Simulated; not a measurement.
Starting geometry of a relaxation: C2H10OSi2 (intended: SMILES C[SiH2][Si@@H](C)O), all coordinates scaled by 0.85.

```xyz
15

C      1.7560    -0.4047     0.1400
Si     0.7085     0.0106    -0.9762
Si    -0.9168     0.5281    -0.1444
C     -1.4778    -0.6881     0.7054
O     -0.6727     1.6641     0.7373
H      2.5673    -0.6564    -0.2690
H      1.4150    -1.1304     0.6361
H      1.9070     0.3265     0.7160
H      1.1610     0.9694    -1.6376
H      0.4974    -0.9618    -1.7322
H     -1.7513     0.8462    -1.0187
H     -1.6275    -1.4254     0.1369
H     -2.2887    -0.4370     1.1156
H     -0.8498    -0.9245     1.3679
H     -0.4275     2.2835     0.2228
```
Charge 0, spin multiplicity 1.

Level of theory: B3LYP (VWN5)/def2-TZVP, restricted as run.

After 17 energy evaluations the energy has fallen by 1149.2 kJ/mol and the intended bonds are there. The end point (C1): minimum.

Final geometry:
```xyz
15

C      2.2253    -0.5421     0.1017
Si     0.9288     0.0076    -1.1566
Si    -1.1408     0.6020    -0.1819
C     -1.8578    -0.7430     0.9040
O     -0.9766     1.9355     0.8067
H      3.1727    -0.7696    -0.3913
H      1.8998    -1.4381     0.6343
H      2.4080     0.2399     0.8415
H      1.4482     1.1827    -1.9135
H      0.7065    -1.0787    -2.1518
H     -2.0989     0.9066    -1.2857
H     -2.0346    -1.6542     0.3272
H     -2.8110    -0.4197     1.3286
H     -1.1857    -0.9874     1.7293
H     -0.6836     2.7587     0.4075
```

Bonds are judged by distance (1.2 times the sum of covalent radii, 1.32 for bridging hydrogen, 1.5 where pieces are held stiffly; atoms across a flat four-ring of two O, N, S or halogen bridges, and doubly bridged s-block atoms, are not joined).
